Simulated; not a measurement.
Ac28+, configuration [Kr] 4d10 4f14 5s1. All-electron calculation, Dirac Kohn-Sham, LB94 model potential, spin-unpolarised, spherical densities, finite nucleus; Fermi nuclear charge, rms radius 5.6697 fm. Program: a radial shooting solver on a logarithmic mesh with Libxc functionals.

Spin-orbit splittings of the eigenvalues, e(l+1/2) - e(l-1/2), with zeta = 2 splitting/(2l+1) and mean radii in bohr:

shell	occ.	splitting (eV)	zeta (eV)	<r> j=l-1/2	<r> j=l+1/2
2p	6	3277	2184	0.04819	0.05801
3p	6	749.8	499.9	0.1450	0.1626
3d	10	155.4	62.15	0.1404	0.1456
4p	6	194.6	129.7	0.3336	0.3682
4d	10	36.76	14.70	0.3645	0.3747
4f	14	9.693	2.770	0.3607	0.3655
5p	0	61.85	41.23	0.6615	0.7108

Time and hardware: the run behind this took 0.15 s of wall time on one thread (processor not recorded).
